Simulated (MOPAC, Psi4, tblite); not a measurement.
Dimer ClF ··· Br- (SMILES FCl and [Br-]) (charge -1) at R = 3.14 Å between the centres of mass, closest contact 2.57 Å (lowest of the rigid-body minima from ten starts at GFN2-xTB). Geometry in Å and degrees:

```
Cl
F 1 1.6409
Br 1 2.5701 2 179.97
```

Methods: GFN2-xTB (tblite); SAPT0/jun-cc-pVDZ, frozen core (Psi4); PBE0/def2-TZVPD, counterpoise-corrected (Psi4); PBE0-D3(BJ)/def2-TZVPD, counterpoise-corrected (Psi4); PBE/def2-TZVPD, counterpoise-corrected (Psi4); PBE-D3(BJ)/def2-TZVPD, counterpoise-corrected (Psi4); HF/aug-cc-pVTZ, counterpoise-corrected (Psi4); MP2/aug-cc-pVTZ = DF-MP2/aug-cc-pVTZ, frozen core, counterpoise-corrected in Psi4 1.11; SCS-MP2/aug-cc-pVTZ = Psi4 with DF-SCS-MP2/aug-cc-pVTZ, frozen core, counterpoise-corrected; PM3, restricted, heats of formation (MOPAC); AM1, restricted, heats of formation (MOPAC).

What interaction energy does each level give?


```
method                  E_int / kcal/mol
----------------------  ----------------
AM1                               -30.71
PBE-D3(BJ)/def2-TZVPD             -29.40
PBE/def2-TZVPD                    -28.62
GFN2-xTB                          -27.81
PBE0-D3(BJ)/def2-TZVPD            -26.45
PBE0/def2-TZVPD                   -25.71
PM3                               -22.71
MP2/aug-cc-pVTZ                   -21.43
SCS-MP2/aug-cc-pVTZ               -18.24
SAPT0/jun-cc-pVDZ                 -15.51
HF/aug-cc-pVTZ                    -10.04
```
